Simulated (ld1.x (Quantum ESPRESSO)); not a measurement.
## plutonium (Pu), TM semilocal: configuration errors across variants

plutonium (Pu), norm-conserving Troullier–Martins (semilocal form), made with ld1.x (Quantum ESPRESSO) 7.5 (LDA (PZ), scalar-relativistic). Core [Rn], reference 5f6 6d0 7s1.5 7p0.5. Waves: 7s (bound): rc 3.70 bohr; 7p (bound): rc 3.65 bohr; 6d (bound, empty): rc 3.15 bohr; 5f (bound): rc 1.30 bohr. Local part: the f channel. Core correction: none.

All-electron excitation energies from the reference (eV): (1) 5f6 6d0 7s2 7p0 -1.530; (2) 5f6 6d0 7s1 7p0 5.046; (3) 5f6 6d0 7s0 7p0 17.029; (4) 5f6 6d1 7s1 7p0 1.059; (5) 5f5 6d0 7s0 7p0 38.931; (6) 5f6 6d0 7s1.5 7p0 1.109; (7) 5f4 6d0 7s0 7p0 74.829; (8) 5f6 6d0 7s1.5 7p0.5 spin -4.289; (9) 5f6 6d0 7s2 7p0 spin -5.581.

Spin tests fill each open shell by Hund’s rule, majority spin first.

A semilocal file is local in each channel, so a ghost entry of none says nothing of the separable form that plane-wave codes build from it.

Tests that are not counted but printed errors over 1 eV. “all radii scaled by about 0.77 (s 2.84, p 2.80, d 2.42, f 1.00 bohr)”: all (the test run did not reproduce the reference configuration, from which every error is measured).

Errors AE − PS in meV (a dash: test not solved or not reliable):

| change | (1) | (2) | (3) | (4) | (5) | (6) | (7) | (8) | (9) | bound ghosts |
| --- | --- | --- | --- | --- | --- | --- | --- | --- | --- | --- |
| base | +4.2 | +6.3 | +137 | +8.3 | -157 | -0.6 | -1897 | +9165 | +9026 | none |
| all radii scaled by about 0.77 (s 2.84, p 2.80, d 2.42, f 1.00 bohr) | – | – | – | – | – | – | – | – | – | none |
| all radii scaled by about 1.10 (s 4.08, p 4.02, d 3.48, f 1.44 bohr) | +3.5 | +7.1 | +129 | +10 | -215 | -0.6 | -2014 | +9176 | +9026 | none |
| all radii scaled by about 1.21 (s 4.48, p 4.42, d 3.82, f 1.58 bohr) | +2.4 | +8.3 | +108 | +15 | -334 | -0.6 | -2245 | +9184 | +9014 | none |
| all radii scaled by about 1.34 (s 4.96, p 4.90, d 4.22, f 1.74 bohr) | +1.0 | +9.6 | +67 | +24 | -523 | -0.3 | -2594 | +9173 | +8978 | none |

(1) Give the same row for: all radii scaled by about 0.90 (s 3.32, p 3.28, d 2.84, f 1.16 bohr).

## Answers

(1) +4.5, +6.3, +138, +9.7, -167, -0.3, -1922, +9171, +9023; bound ghosts: none.

Time and hardware: 6 timed runs behind this took 3.9 to 5.2 s of wall time each (median 4.4 s), on one thread (processor not recorded).
